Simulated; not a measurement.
Input file for `C=C1[SiH2][Te]1`:

```yaml
crystal:
  periodic: [false, false, false]
  atoms:
    - {symbol: C, position_ang: [-0.875682, 1.284066, -0.340482]}
    - {symbol: C, position_ang: [-0.205508, 0.145516, -0.312176]}
    - {symbol: Si, position_ang: [0.850552, -1.044242, 0.560494]}
    - {symbol: Te, position_ang: [0.106227, -1.438743, -1.744054]}
    - {symbol: H, position_ang: [-1.436333, 1.622284, -1.205660]}
    - {symbol: H, position_ang: [-0.882577, 1.932593, 0.532007]}
    - {symbol: H, position_ang: [2.269932, -0.699756, 0.804124]}
    - {symbol: H, position_ang: [0.265489, -1.858917, 1.649846]}
basis:
  gaussian: {orbitals: def2-TZVPP}
correlation: {method: ccsd_t}
output: {orbitals: {seedname: orbitals}}
```

```sh
$ dft run in.yaml --threads 2 --pin off --events-out ev --progress --plain --max-ram 4352MiB
```

Log, shortened:

```
Functional definition: HF
1413 factors; integrals over basis functions are off by at most 1.0e-3 eV
mean field evaluation 1: about -17248.6500 eV, gradient 2.9e1 eV
mean field evaluation 2: about -17248.9489 eV, gradient 2.9e1 eV
mean field evaluation 4: about -17251.6952 eV, gradient 4.6e0 eV
mean field evaluation 8: about -17251.7830 eV, gradient 5.7e-1 eV
mean field evaluation 16: about -17251.7858 eV, gradient 2.0e-6 eV
mean field -17251.78578152 eV, -633.9914337906 hartree, gradient 2.1e-6 eV, S^2 0.000000; 0 other end points of the search recorded, 0 dependent functions left out; unrestricted orbitals would lower it
11 core orbitals not correlated: weight in the atoms' cores, before any rotation towards them, 1.000 or more for the frozen orbitals, at most 0.000 for the correlated occupied ones
reference -17251.78578152 eV, -633.9914337906 hartree; 16, 16 occupied and 183, 183 virtual orbitals, 1413 factors
second order -24.63164603 eV of doubles, -0.00000000 eV of singles
cycle   1  -23.76193991 eV  change    8.7e-1 eV  update   1.2e-1
cycle   2  -24.47995451 eV  change   -7.2e-1 eV  update   3.9e-2
cycle   3  -24.61296921 eV  change   -1.3e-1 eV  update   2.0e-2
cycle   4  -24.58895198 eV  change    2.4e-2 eV  update   5.9e-3
cycle   5  -24.58853927 eV  change    4.1e-4 eV  update   3.8e-3
cycle   6  -24.59113513 eV  change   -2.6e-3 eV  update   1.3e-3
cycle   7  -24.59042271 eV  change    7.1e-4 eV  update   6.5e-4
cycle   8  -24.59017408 eV  change    2.5e-4 eV  update   2.1e-4
cycle   9  -24.59027112 eV  change   -9.7e-5 eV  update   7.9e-5
cycle  10  -24.59023025 eV  change    4.1e-5 eV  update   2.3e-5
cycle  11  -24.59023101 eV  change   -7.6e-7 eV  update   1.0e-5
perturbative correction -1.00182868 eV, -0.0368165249 hartree
Total energy: -17277.37784121 eV, -634.9319246373 hartree
```

It took 100 s on 2 threads of an AMD EPYC 9B14 on a shared host, with 3.1 GiB of host memory at the peak.

Correlation energy per correlated electron: -0.800 eV. T1 diagnostic: 0.0137.
